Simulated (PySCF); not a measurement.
Electric field gradients and quadrupole coupling constants

C₉H₇NS.
Bonds: S1–C2, C2–C3 (aromatic), C3–C4 (aromatic), C4–C5 (aromatic), C5–C6 (aromatic), C6–N7 (aromatic), N7–C8 (aromatic), C8–C9 (aromatic), C9–C10 (aromatic), C10–C11 (aromatic), C2–C11 (aromatic), C5–C10 (aromatic). Hydrogens: H12 on S1; H13 on C3; H14 on C4; H15 on C6; H16 on C8; H17 on C9; H18 on C11.

Field gradients from the PBE0/pcSseg-1 density (PySCF, non-relativistic), principal values in atomic units, ordered |Vxx| ≤ |Vyy| ≤ |Vzz|:

| atom | Vxx | Vyy | Vzz |
| --- | --- | --- | --- |
| S1 | 0.2802 | 2.3449 | -2.6251 |
| N7 | 0.3663 | 0.7640 | -1.1302 |

Problem. Find the asymmetry η = (Vxx − Vyy)/Vzz and the couplings χ = eQV/h (234.96 MHz × Q in barn × V in au), with Q(33S) = −0.0678 b, Q(14N) = 0.02044 b.

Solution. 
| atom | environment | nucleus | η | χzz (MHz) | χxx (MHz) | χyy (MHz) |
| --- | --- | --- | --- | --- | --- | --- |
| S1 | thiol sulfur | 33S | 0.79 | 41.82 | -4.46 | -37.36 |
| N7 | pyridine-type nitrogen | 14N | 0.35 | -5.43 | 1.76 | 3.67 |

The tensor is traceless: Vxx + Vyy + Vzz = 0.

Problem. What is Vzz at N7 in SI units (1 au = 9.71736 × 10²¹ V/m²)?

Solution. -1.1302 au = -10.983 × 10²¹ V/m².

Problem. And the gradient at the other heavy atoms, for which no coupling is worked out here?

Solution. 
```csv
atom,environment,Vzz (au),η
C2,substituted aromatic carbon,-0.317,0.42
C3,aromatic CH carbon,0.263,0.38
C4,aromatic CH carbon,0.339,0.20
C5,ring-fusion aromatic carbon,0.285,0.11
C6,aromatic CH next to a ring nitrogen,0.351,0.17
C8,aromatic CH next to a ring nitrogen,0.323,0.53
C9,aromatic CH carbon,0.279,0.38
C10,ring-fusion aromatic carbon,0.361,0.06
C11,aromatic CH carbon,0.203,0.19
```

Problem. What couplings would deuterons (Q(2H) = 0.00286 b) have in place of the hydrogens, at this geometry?

Solution. 
```
atom  bonded to  bond length (Å)  Vzz (au)     η  χzz (kHz)
 H12         S1            1.332    0.2426  0.19        163
 H13         C3            1.080    0.3244  0.09        218
 H14         C4            1.080    0.3251  0.06        218
 H15         C6            1.083    0.3166  0.06        213
 H16         C8            1.082    0.3202  0.06        215
 H17         C9            1.080    0.3277  0.07        220
 H18        C11            1.081    0.3240  0.10        218
```

The structure is a single GFN2-xTB conformer in the gas phase; no vibrational or solvent corrections. GFN2-xTB bond lengths can be off by several hundredths of an ångström, more for odd bonds, and the gradients follow them. These gradients aren't converged with respect to the basis.

Conformer computed: `[SH:1][c:2]1[cH:3][cH:4][c:5]2[cH:6][n:7][cH:8][cH:9][c:10]2[cH:11]1`: H–S1–C2–C3 180°.

Cost: the PBE0/pcSseg-1 NMR shielding run behind this (18 atoms in its input) took 59 s (wall time) on one thread (processor not recorded).
